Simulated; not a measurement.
Consider the silylene formation by 1,1-elimination: `O[SiH2]/C=C/F` → `C=CF` + `O[SiH]`.

Isolated molecules relaxed with PBE0-D4/def2-TZVP; ΔE leaves out vibrations. CBS: MP2 limit from def2 TZ/QZ plus the TZ coupled-cluster correction, frozen cores. This one scheme is used for every species. Functionals use def2-TZVPP. Each species was taken in one conformer, which may not be the lowest.

```csv
species,CAM-B3LYP-D4 energy (Eh)
`O[SiH2]/C=C/F`,-543.84452
`C=CF`,-177.83611
`O[SiH]`,-365.93343
```

(1) Work out ΔE.

Largest T1 diagnostic among the species: 0.016.

## Answers

(1) ΔE = (-177.83611) + (-365.93343) − (-543.84452) = 0.07498 Eh = +196.9 kJ/mol. CCSD(T)/CBS gives +196.2 kJ/mol.

The D4 term adds +13.2 kJ/mol with B3LYP and +7.2 kJ/mol with PBE0; it sums over pairs of atoms, weighted by their polarisabilities, and B3LYP, whose exchange is more repulsive, gets the larger term. At CCSD(T), def2-SVP lies −19.7 kJ/mol from the extrapolated value and def2-TZVPP −5.4 kJ/mol. Leaving LDA and LC-ωPBE aside and taking each functional with its dispersion term where it has one, the values, not all of them listed here, spread over 43.7 kJ/mol, from BLYP-D4 to r2SCAN0-D4. LDA lies +33.3 kJ/mol from PBE without D4.

B3LYP here is the variant with VWN-RPA as its local correlation; programs differ in this.

Wall times of runs on species here (4 to 10 atoms): CCSD(T)/def2-SVP single point (3 runs), 0.2 to 3.5 s each; PBE0-D4/def2-TZVP vibrational analysis (3 runs), 6 s to 1.7 min each. They ran on 2 to 4 threads of Arm Neoverse V2 (where recorded). Some hosts were shared, and the program was a development build.
